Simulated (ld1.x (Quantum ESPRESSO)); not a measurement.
**Building the PAW potential for Ra (Z = 88) (PBE, scalar-relativistic).**

Input for ld1.x (Quantum ESPRESSO) 7.5:

```
&input
   title='Ra', zed=88., rel=1, dft='PBE', iswitch=3,
   config='[Rn] 6d0 7s1.5 7p0',
   nld=3, rlderiv=3.65, eminld=-5.0, emaxld=5.0, deld=0.02
 /
 &inputp
   pseudotype=3, lpaw=.true., tm=.true., lloc=-1, rcloc=2.25,
   nlcc=.false.,
   which_augfun='PSQ', rmatch_augfun_nc=.true.,
   file_pseudopw='Ra.UPF', file_wfcaegen='ae.wfc', file_wfcncgen='nc.wfc', file_beta='beta', file_chi='chi', file_wfcusgen='us.wfc'
 /
6
6S  1  0   2.00   0.00  2.10  2.40  0.0
7S  2  0   1.50   0.00  2.10  2.40  0.0
6P  2  1   6.00   0.00  2.70  2.85  0.0
7P  3  1   0.00   0.00  2.70  2.85  0.0
6D  3  2   0.00   0.00  3.00  3.35  0.0
6D  3  2   0.00   1.05  3.00  3.35  0.0
 &test
   configts(1)='6s2 6p6 6d0 7s1.5 7p0'
 /
```

Command:

```bash
ld1.x < Ra.in > Ra.out
```

The program printed (shortened: banner, matrices, multipoles, cross overlaps and the repeated all-electron block are left out):

```
[... start of the log left out ...]
     s(7S/7S) =  1.000000  <r> =   4.4976  <r2> =   22.7181  r(max) =   3.9458
     s(7P/7P) =  1.000000  <r> =   6.1659  <r2> =   42.7431  r(max) =   5.3263

     ------------------------ End of All-electron run ------------------------

     --------------------- Generating PAW atomic setup --------------------

      Generating local potential from pseudized AE potential:
      Matching radius rcloc =   2.2500

      Local pseudo, rcloc= 2.277 Estimated cut-off energy=     4.76 Ry

      Computing core charge for PAW:

       r > 1.35 : true rho core
       r < 1.35 : rho core = a sin(br)/r    a=  11.97  b=   2.00

      Integrated core pseudo-charge :  10.33
      Wfc-us  6S rcutus= 2.393  Estimated cut-off energy=     9.40 Ry
      Wfc-us  7S rcutus= 2.393  Estimated cut-off energy=    18.18 Ry
      Wfc-us  6P rcutus= 2.851  Estimated cut-off energy=    10.28 Ry
      Wfc-us  7P rcutus= 2.851  Estimated cut-off energy=    17.78 Ry
      Wfc-us  6D rcutus= 3.312  Estimated cut-off energy=    10.23 Ry
      Wfc-us  6D rcutus= 3.312  Estimated cut-off energy=    16.90 Ry

     Required augmentation: PSQ   radius:    3.350000

     Q pseudized with Bessel functions
     Expected ecutrho=      81.6635 due to l1=  0   l2=  2

 %%%%%%%%%%%%%%%%%%%%%%%%%%%%%%%%%%%%%%%%%%%%%%%%%%%%%%%%%%%%%%%%%%%%%%%%%%%%%%
     Error in routine new_paw_hamiltonian (1):
     negative rho
 %%%%%%%%%%%%%%%%%%%%%%%%%%%%%%%%%%%%%%%%%%%%%%%%%%%%%%%%%%%%%%%%%%%%%%%%%%%%%%

     stopping ...
```

The run stopped because the spherical valence density built from the smooth waves and the augmentation charge turned negative at some radius.

The run took about 0.17 s on one core of a shared server CPU.
